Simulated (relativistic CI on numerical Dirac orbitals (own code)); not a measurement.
Energy levels of Ra II

Method of calculation: Dirac-Coulomb-Breit CI, separate exchange-only KLI orbitals for each configuration, QED by a radiative potential, valence Slater integrals scaled by 0.85, P86 correlation estimate, and configurations built on the next ion tied to the tabulated ionisation energy (semi-empirical) (own radial code, finite nucleus).

CI space (outside the closed core [Rn]): 7s, 6d, 7p, 8s, 7d, 5f, 8p, 9s, 6f, 7f, 8d, 9p, 9d, 5g. Levels of other configurations are missing.

The lowest level is 7s 2S_1/2, with 100 % of that term; Hund's rules for 7s give 2S with J = 1/2, in agreement.

```csv
No.,Configuration,Term,J,E (cm⁻¹),%,Next component (%),jj configuration (%)
1,7s,2S,1/2,0.0,100,,7s (100)
2,6d,2D,3/2,14183.6,100,,6d3/2 (100)
3,6d,2D,5/2,14885.5,100,,6d5/2 (100)
4,7p,2P°,1/2,22780.4,100,,7p1/2 (100)
5,7p,2P°,3/2,26693.6,100,,7p3/2 (100)
6,8s,2S,1/2,43621.5,100,,8s (100)
7,7d,2D,3/2,48643.7,100,,7d3/2 (100)
8,7d,2D,5/2,49019.0,100,,7d5/2 (100)
9,8p,2P°,1/2,51144.0,100,,8p1/2 (100)
10,5f,2F°,7/2,52183.3,100,,5f7/2 (100)
11,5f,2F°,5/2,52254.3,98,1 6f 2F°,5f5/2 (98)
12,8p,2P°,3/2,52584.3,100,,8p3/2 (100)
13,9s,2S,1/2,59296.8,100,,9s (100)
14,8d,2D,3/2,61814.4,100,,8d3/2 (100)
15,8d,2D,5/2,62032.7,100,,8d5/2 (100)
16,6f,2F°,7/2,62605.4,100,,6f7/2 (100)
17,9p,2P°,1/2,62963.9,100,,9p1/2 (100)
18,6f,2F°,5/2,62969.8,97,2 7f 2F°,6f5/2 (97)
19,9p,2P°,3/2,63651.9,100,,9p3/2 (100)
20,5g,2G,9/2,64286.6,100,,5g9/2 (100)
21,5g,2G,7/2,64287.2,100,,5g7/2 (100)
22,7f,2F°,7/2,68226.6,100,,7f7/2 (100)
23,9d,2D,3/2,68605.2,100,,9d3/2 (100)
24,9d,2D,5/2,68730.4,100,,9d5/2 (100)
25,7f,2F°,5/2,68837.2,97,2 6f 2F°,7f5/2 (97)
```

Energies count from the lowest computed level; ° marks odd parity. Filled j subshells are mostly left out of the jj labels.

The mean weight of the leading LS term, summed over parents, in these 25 levels is 100 %, and that of the leading jj configuration (from the same eigenvectors) 100 %.

Configurations that consist of the next ion and one excited electron were tied to the tabulated ionisation energy; Rydberg ones are usually within 1,000 to 3,000 cm⁻¹ and the lowest ones within about 6,000 (9,000 in d shells), while levels on excited terms of the next ion carry the error of that term, and the other configurations can be misplaced by 10,000 cm⁻¹ or more. Rates follow the energies as ν³ (E1, M1) or ν⁵ (E2), so rates, branching and lifetimes can be off by large factors. The fine structure of a lone outer electron comes out too small, for d and f at times inverted, and misplaced configurations move strength between like terms. 12 of the 12 excited levels that our extract of the measured tables holds in this range could be paired (the sources list more); they are missed by 1061 cm⁻¹ on average and 3266 at most, and levels without a partner can miss by more.

Cost: the run behind this needed 6.5 s of wall time on one thread (processor not recorded).
